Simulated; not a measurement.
All-electron atom: the zinc ion Zn+ in [Ar] 3d9.5 4s1 5s0.5 (fractional occupations, a model configuration).

All-electron calculation, Dirac Kohn-Sham, BLYP, spin-unpolarised, spherical densities, finite nucleus; open shells fill j = l - 1/2 first; Fermi nuclear charge, rms radius 3.9283 fm. Program: a radial shooting solver on a logarithmic mesh with Libxc functionals.

Energy parts (eV):
total: -48864.879
kinetic: 49775.929
electron-nucleus: -117426.333
Hartree: 20730.495
exchange-correlation: -1944.969

Orbitals (lengths in bohr, moments of r in powers of bohr; r(90%) holds 90 % of the orbital's charge):
1s1/2: occ. 2; eigenvalue (eV) -9542.173; <r^2> 0.003405; r(90%) 0.0899; <r^4> 0.00002982
2s1/2: occ. 2; eigenvalue (eV) -1174.599; <r^2> 0.06032; r(90%) 0.350; <r^4> 0.006327
2p1/2: occ. 2; eigenvalue (eV) -1036.618; <r^2> 0.04716; r(90%) 0.321; <r^4> 0.004511
2p3/2: occ. 4; eigenvalue (eV) -1012.725; <r^2> 0.04869; r(90%) 0.326; <r^4> 0.004778
3s1/2: occ. 2; eigenvalue (eV) -145.1890; <r^2> 0.5339; r(90%) 1.02; <r^4> 0.4644
3p1/2: occ. 2; eigenvalue (eV) -101.4766; <r^2> 0.5844; r(90%) 1.09; <r^4> 0.6033
3p3/2: occ. 4; eigenvalue (eV) -98.3840; <r^2> 0.6023; r(90%) 1.10; <r^4> 0.6413
3d3/2: occ. 4; eigenvalue (eV) -26.0087; <r^2> 0.9733; r(90%) 1.49; <r^4> 2.530
3d5/2: occ. 5.5; eigenvalue (eV) -25.6337; <r^2> 0.9885; r(90%) 1.51; <r^4> 2.615
4s1/2: occ. 1; eigenvalue (eV) -17.1598; <r^2> 5.928; r(90%) 3.41; <r^4> 57.12
5s1/2: occ. 0.5; eigenvalue (eV) -4.9519; <r^2> 40.16; r(90%) 8.59; <r^4> 2336

The highest occupied level is 5s1/2 at -4.952 eV. The density falls to 0.001 e/bohr^3 at r = 3.61 bohr. The electron density at the nucleus is 2.509e+04 e/bohr^3. Summed over all electrons, <r^2> = 40.40 bohr^2, which gives a Langevin (diamagnetic) susceptibility term of -32 x 10^-6 cm^3/mol.

The run behind this needed 0.1 s of wall time on one thread (processor not recorded).
